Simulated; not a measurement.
A geometry optimisation was started from the structure below. C2H6Ge2 (intended: SMILES [GeH3][GeH]1[CH]=[CH]1), H7 moved onto C4.

```xyz
10

Ge     2.0989    -0.0882    -0.3018
Ge    -0.0490     0.9654    -0.2527
C     -1.4134    -0.0363    -0.9075
C     -1.2170    -0.1844     0.5267
H      2.0508    -1.3056    -1.2600
H      2.4684    -0.5677     1.1251
H     -0.1771    -0.1049     0.9349
H     -0.2520     2.3185     0.4756
H     -1.9759    -0.3320    -1.7860
H     -1.5338    -0.6648     1.4457
```
Charge 0, spin multiplicity 1.

Where does a relaxation with PBE0/def2-TZVP, restricted take it?

After 34 energy evaluations the energy has fallen by 124.3 kcal/mol and it rearranges. Against the start: No longer counted as bonds: Ge2–C4 (1.81 → 2.88 Å), Ge2–H7 (1.60 → 3.02 Å). Newly counted as bonds: Ge2–H6 (3.25 → 1.76 Å). The end point (C1): minimum.

Final geometry:
```xyz
10

Ge     2.7123    -0.1019    -0.5224
Ge     0.5524     0.8696    -0.7088
C     -1.1475     0.2717     0.0227
C     -1.3662    -0.9979     0.3465
H      1.9752    -1.3148     0.2081
H      1.7332     0.9857     0.5882
H     -0.5947    -1.7556     0.2363
H      0.3984     2.3723    -1.0566
H     -1.9428     1.0039     0.1417
H     -2.3204    -1.3329     0.7445
```

The intended structure (SMILES [GeH3][GeH]1[CH]=[CH]1) lies 11.6 kcal/mol higher at this level. Bonds are judged by distance (1.2 times the sum of covalent radii, 1.32 for bridging hydrogen, 1.5 where pieces are held stiffly; atoms across a flat four-ring of two O, N, S or halogen bridges, and doubly bridged s-block atoms, are not joined).
